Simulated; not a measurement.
`F[SiH2][SnH]1[CH2][S]1`. The species carries charge 0 and has multiplicity 1. Sn takes the def2 core potential.

```xyz
10

F    -1.572   -1.508   -2.220
Si   -1.517   -1.087   -0.674
Sn    0.034    0.899   -0.332
C     1.806    0.528    0.791
S     0.521    0.911    2.024
H    -2.899   -0.768   -0.245
H    -0.961   -2.215    0.109
H    -0.178    2.459   -0.964
H     2.176   -0.493    0.811
H     2.589    1.275    0.701
```

Task: List the harmonic frequencies (cm⁻¹, unscaled) at PBE0-D4/def2-TZVP. (Best estimate.)

Result: Computed: 37, 48, 104, 165, 312, 342, 423, 463, 497, 558, 721, 733, 742, 844, 875, 934, 969, 976, 1420, 1954, 2235, 2254, 3122, 3213.

Task: Is this a minimum?

Result: Yes, all 24 modes are real.

Task: Give the ideal-gas thermochemistry at 298.15 K and 1 bar (rigid rotor, harmonic oscillator; point group C1, symmetry number 1).

Result: Zero-point energy 143.2 kJ/mol; H(298) − E = 167.1 kJ/mol; entropy 393.8 J/(mol·K), of which translation 175.8, rotation 121.4, vibration 96.5; G(298) − E = 49.7 kJ/mol. Modes under 100 cm⁻¹ are hindered rotations or soft bends, so the harmonic entropy is rough.

Wall times of runs on this molecule (10 atoms): PBE0-D4/def2-TZVP vibrational analysis, 3 min; PBE0-D4/def2-TZVP relaxation, 3.2 min. They ran on 4 threads (processor not recorded). The program was a development build.
